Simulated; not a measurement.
Reactions of C2H6NOSb (`C=NC[O][SbH2]`).

Isolated molecules relaxed with PBE0-D4/def2-TZVP; ΔE leaves out vibrations. CBS: MP2 limit from def2 TZ/QZ plus the TZ coupled-cluster correction, frozen cores. This one scheme is used for every species. DFT in def2-TZVPP. def2 core potentials past Kr. For Ga, Sb, Se outer-core shells are correlated without core-valence functions, which leaves a few kJ/mol of doubt a bond. Scalar relativity is left out up to krypton. Each species was taken in one conformer, which may not be the lowest.

| reaction | PBE-D4 (kcal/mol) | CCSD/CBS(def2) (kcal/mol) | PBE0-D4 (kcal/mol) | CCSD(T)/CBS(def2) (kcal/mol) |
| --- | --- | --- | --- | --- |
| `C=NC[O][SbH2]` + `CC(=N)O` → `C/C(O)=[N]\[SbH2]` + `C=NCO` | 4.9 | 5.4 | 4.7 | 5.2 |
| `C=NC[O][SbH2]` + `CNC` → `C[N](C)[SbH2]` + `C=NCO` | 8.1 | 7.6 | 7.9 | 7.3 |
| `C=NC[O][SbH2]` + `[SiH3]Cl` → `[Cl][SbH2]` + `C=NCO[SiH3]` | -12.1 | -13.7 | -13.4 | -12.7 |
| `C=NC[O][SbH2]` + `[OH][GaH2]` → `[GaH2][O][SbH2]` + `C=NCO` | 0.7 | -0.5 | 0.0 | -0.1 |
| `C=NC[O][SbH2]` + `O=CN[SiH3]` → `O=C[NH][SbH2]` + `C=NCO[SiH3]` | -8.0 | -8.5 | -8.6 | -8.1 |
| `C=NC[O][SbH2]` + `[BH2][AlH][SiH3]` → `[BH2][AlH][SbH2]` + `C=NCO[SiH3]` | -32.0 | -37.0 | -35.1 | -36.1 |
| `C=NC[O][SbH2]` + `NC=O` → `O=C[NH][SbH2]` + `C=NCO` | 1.2 | 0.7 | 0.8 | 0.7 |
| `C=NC[O][SbH2]` + `CCN` → `CC[NH][SbH2]` + `C=NCO` | 4.9 | 4.1 | 4.1 | 4.2 |
| `C=NC[O][SbH2]` + H₂Se → `C=NC[SeH]` + `[OH][SbH2]` | -3.9 | -4.1 | -3.6 | -4.2 |

Largest T1 diagnostic: 0.017, for `O=C[NH][SbH2]`.

Wall-clock times of runs on species here (3 to 12 atoms): PBE-D4/def2-TZVPP single point (21 runs), 0.35 to 2.9 s each; PBE0-D4/def2-TZVPP single point (21 runs), 0.3 to 3.8 s each; CCSD(T)/def2-TZVPP single point (21 runs), 1.4 s to 4.7 min each; PBE0-D4/def2-TZVP vibrational analysis (18 runs), 4.5 s to 7.9 min each. They ran on 2 to 4 threads of various AMD EPYC, Arm Neoverse and Intel Xeon processors (where recorded). Some hosts were shared with other jobs. The program was a development build.
